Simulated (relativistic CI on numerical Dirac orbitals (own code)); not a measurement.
## Level scheme of No5+

Method of calculation: Dirac-Coulomb-Breit CI, separate exchange-only KLI orbitals for each configuration, model QED (radiative potential, 1s self-energy scaled to tabulated hydrogen-like ionisation energies), valence Slater integrals scaled by 0.8 (own radial code, finite nucleus).

CI space (outside the closed core [Rn]): 5f11.

The lowest level is 5f11 4I°_15/2, with 88 % of that term; Hund's rules for 5f11 give 4I° with J = 15/2, in agreement.

| No. | Configuration | Term | J | E (cm⁻¹) | % | Next component (%) | Lifetime (s) | jj configuration (%) |
| --- | --- | --- | --- | --- | --- | --- | --- | --- |
| 1 | 5f11 | 4I° | 15/2 | 0.0 | 88 | 12 2K° |  | 5f7/2^5 (90) |
| 2 | 5f11 | 2G° | 9/2 | 9841.8 | 43 | 36 4F° |  | 5f7/2^5 (98) |
| 3 | 5f11 | 2H° | 11/2 | 12458.8 | 54 | 27 4G° | 3.99e+01 | 5f7/2^5 (85) |
| 4 | 5f11 | 2P° | 3/2 | 15684.4 | 36 | 31 2D° |  | 5f7/2^5 (96) |
| 5 | 5f11 | 4I° | 13/2 | 16979.0 | 96 | 3 2K° | 6.01e-03 | 5f5/2^5 5f7/2^6 (96) |
| 6 | 5f11 | 2D° | 5/2 | 24709.5 | 52 | 33 4F° | 5.31e-01 | 5f7/2^5 (75) |
| 7 | 5f11 | 2H° | 9/2 | 25388.9 | 34 | 33 4F° | 1.05e-02 | 5f5/2^5 5f7/2^6 (94) |
| 8 | 5f11 | 4G° | 11/2 | 27961.7 | 48 | 43 4I° | 1.23e-02 | 5f5/2^5 5f7/2^6 (74) |
| 9 | 5f11 | 4F° | 7/2 | 28260.2 | 79 | 11 2F° | 1.21e-02 | 5f5/2^5 5f7/2^6 (70) |
| 10 | 5f11 | 4S° | 3/2 | 30362.7 | 47 | 28 4F° | 1.21e-02 | 5f5/2^5 5f7/2^6 (96) |
| 11 | 5f11 | 2G° | 7/2 | 30678.1 | 38 | 29 4G° | 1.83e-02 | 5f7/2^5 (52) |
| 12 | 5f11 | 2K° | 15/2 | 32209.8 | 73 | 15 2L° | 7.70e-03 | 5f5/2^5 5f7/2^6 (85) |
| 13 | 5f11 | 4G° | 9/2 | 34099.9 | 65 | 17 4F° | 7.60e-03 | 5f5/2^5 5f7/2^6 (92) |
| 14 | 5f11 | 2D° | 5/2 | 37927.6 | 42 | 26 4F° | 1.51e-02 | 5f5/2^5 5f7/2^6 (75) |
| 15 | 5f11 | 2P° | 1/2 | 39255.4 | 84 | 16 4D° | 1.02e-02 | 5f5/2^5 5f7/2^6 (98) |
| 16 | 5f11 | 2H° | 11/2 | 40103.3 | 53 | 36 4I° | 3.68e-03 | 5f5/2^4 5f7/2^7 (74) |
| 17 | 5f11 | 2K° | 13/2 | 40373.9 | 52 | 47 2I° | 2.96e-02 | 5f5/2^5 5f7/2^6 (91) |
| 18 | 5f11 | 4D° | 3/2 | 42562.3 | 28 | 27 2D° | 7.20e-03 | 5f5/2^5 5f7/2^6 (76) |
| 19 | 5f11 | 4G° | 5/2 | 43424.2 | 48 | 23 2F° | 1.14e-02 | 5f5/2^5 5f7/2^6 (90) |
| 20 | 5f11 | 4D° | 7/2 | 43793.8 | 74 | 10 2G° | 1.46e-02 | 5f5/2^5 5f7/2^6 (80) |
| 21 | 5f11 | 2I° | 11/2 | 43922.7 | 52 | 31 2H° | 8.24e-03 | 5f5/2^5 5f7/2^6 (86) |
| 22 | 5f11 | 4I° | 9/2 | 44105.4 | 43 | 24 4G° | 4.31e-03 | 5f5/2^4 5f7/2^7 (80) |
| 23 | 5f11 | 2L° | 17/2 | 44869.0 | 100 |  | 1.07e-01 | 5f5/2^5 5f7/2^6 (100) |
| 24 | 5f11 | 2G° | 7/2 | 51541.5 | 47 | 43 4G° | 6.11e-03 | 5f5/2^4 5f7/2^7 (91) |
| 25 | 5f11 | 2D° | 5/2 | 52447.0 | 47 | 32 4F° | 3.81e-03 | 5f5/2^4 5f7/2^7 (93) |
| 26 | 5f11 | 2H° | 9/2 | 52916.2 | 78 | 21 2G° | 1.68e-02 | 5f5/2^5 5f7/2^6 (80) |
| 27 | 5f11 | 4D° | 3/2 | 54271.4 | 31 | 24 2P° | 4.02e-03 | 5f5/2^4 5f7/2^7 (78) |
| 28 | 5f11 | 2I° | 13/2 | 55901.5 | 52 | 45 2K° | 5.85e-03 | 5f5/2^4 5f7/2^7 (87) |
| 29 | 5f11 | 2D° | 3/2 | 61364.7 | 43 | 22 2P° | 4.48e-03 | 5f5/2^4 5f7/2^7 (87) |
| 30 | 5f11 | 2L° | 15/2 | 61711.9 | 84 | 15 2K° | 5.69e-03 | 5f5/2^4 5f7/2^7 (95) |
| 31 | 5f11 | 4D° | 5/2 | 63216.6 | 44 | 26 2D° | 3.48e-03 | 5f5/2^4 5f7/2^7 (90) |
| 32 | 5f11 | 4D° | 1/2 | 63838.1 | 84 | 16 2P° | 5.07e-03 | 5f5/2^4 5f7/2^7 (98) |
| 33 | 5f11 | 2H° | 9/2 | 64342.5 | 48 | 24 2G° | 2.38e-03 | 5f5/2^3 5f7/2^8 (86) |
| 34 | 5f11 | 2F° | 7/2 | 64561.1 | 38 | 29 2G° | 2.30e-03 | 5f5/2^4 5f7/2^7 (69) |
| 35 | 5f11 | 2H° | 11/2 | 65551.8 | 54 | 42 2I° | 5.36e-03 | 5f5/2^4 5f7/2^7 (98) |
| 36 | 5f11 | 2G° | 7/2 | 67012.0 | 61 | 36 2F° | 7.57e-03 | 5f5/2^5 5f7/2^6 (72) |
| 37 | 5f11 | 2F° | 5/2 | 79067.2 | 75 | 16 2D° | 5.84e-03 | 5f5/2^5 5f7/2^6 (63) |
| 38 | 5f11 | 2G° | 9/2 | 79603.6 | 82 | 15 2H° | 4.42e-03 | 5f5/2^4 5f7/2^7 (80) |
| 39 | 5f11 | 2D° | 3/2 | 80591.0 | 61 | 20 4D° | 2.11e-03 | 5f5/2^3 5f7/2^8 (88) |
| 40 | 5f11 | 2F° | 5/2 | 97187.0 | 84 | 7 4G° | 1.38e-03 | 5f5/2^3 5f7/2^8 (64) |
| 41 | 5f11 | 2F° | 7/2 | 103225.5 | 90 | 7 2G° | 2.27e-03 | 5f5/2^4 5f7/2^7 (90) |

Energies count from the lowest computed level; ° marks odd parity; lifetimes are radiative, by E1, M1, E2, M2 decay to levels of this space only; some are left blank where a channel outside the calculation adds to the decay or the decay crosses a small, uncertain gap. Filled j subshells are mostly left out of the jj labels.

The mean weight of the leading LS term, summed over parents, in these 41 levels is 59 %, and that of the leading jj configuration (from the same eigenvectors) 84 %, so jj coupling describes them better and the LS labels are nominal.

One configuration and one scale for all Slater integrals: terms of lower spin can come out thousands of cm⁻¹ low, and their order can be wrong.

LS names give the leading component of a level, which can be under half, so a name can repeat, a term be missing and a line seem to break the LS rules.

The calculation behind this needed 0.16 s of wall time on one thread (processor not recorded).
